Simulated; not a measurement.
Question: Name a neutral molecule of C, N, S, Si and H with LUMO energy (PBE0/def2-TZVPP) between -0.05 and 0.25 eV and HOMO–LUMO gap (B3LYP/def2-TZVPP) between 6.85 and 7.15 eV (PBE0-D4/def2-TZVP geometry).

Answer: `C[SiH](S)N[SiH3]` (0.20 eV, 6.98 eV). Other molecules can fit too; these were computed, each in one conformer that needn't be the lowest.

B3LYP here is the variant with VWN-RPA as its local correlation; programs differ in this.

Wall time of a run on this molecule: PBE0-D4/def2-TZVP relaxation, 82 s. It ran on one NVIDIA H100 GPU, with 2 threads of AMD EPYC 7R13. Shared host and GPU; development build.
